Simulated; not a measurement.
The mendelevium ion Md52+, configuration [Kr] 4d10 4f3. All-electron calculation, scalar-relativistic Kohn-Sham, PBEsol, spin-polarised, spherical densities, finite nucleus; open shells are filled with parallel spins first (spin-orbit coupling, left out, can overturn this in heavy ions); Fermi nuclear charge, rms radius 5.89 fm (estimated from 0.836 A^(1/3) + 0.57 fm). Program: a radial shooting solver on a logarithmic mesh with Libxc functionals.

Local quantities along the radius. ELF = 1/(1 + alpha^2) is the electron localisation function; alpha = (tau - tau_W)/tau_unif compares the Pauli kinetic energy density with that of the uniform gas (summed over spins). tau is taken from the large components.

```
   r/bohr * ELF (the largest magnitude, 1, reaches the edge; | marks zero)
0.0004969 |                                                      *
0.0006419 |                                                      *
0.0008225 |                                                      *
 0.001063 |                                                      *
 0.001362 |                                                      *
 0.001759 |                                                      *
 0.002272 |                                                      *
 0.002911 |                                                      *
 0.003761 |                                                      *
 0.004819 |                                                     *
 0.006225 |                                                    *
 0.007978 |                                                *
  0.01031 |                                     *
  0.01331 |                      *
  0.01706 |                 *
  0.02204 |                        *
  0.02824 |                                    *
  0.03648 |                                        *
  0.04712 |                                 *
  0.06038 |                    *
  0.07799 |                       *
  0.09995 |                                     *
   0.1291 |                                    *
   0.1668 |               *
   0.2137 |                      *
   0.2761 |                                         *
   0.3538 |                                       *
    0.457 |                  *
   0.5856 | *
   0.7564 *
   0.9771 *
```

On this mesh the ELF has minima near r = 0.017, 0.069, 0.19 bohr, which separate the shells, and maxima near 0.036 (0.75), 0.11 (0.73), 0.31 (0.78).

Cost: the run behind this took 0.29 s (wall time) on one thread of Arm Neoverse N1. The host was shared with other jobs, which can slow a run.
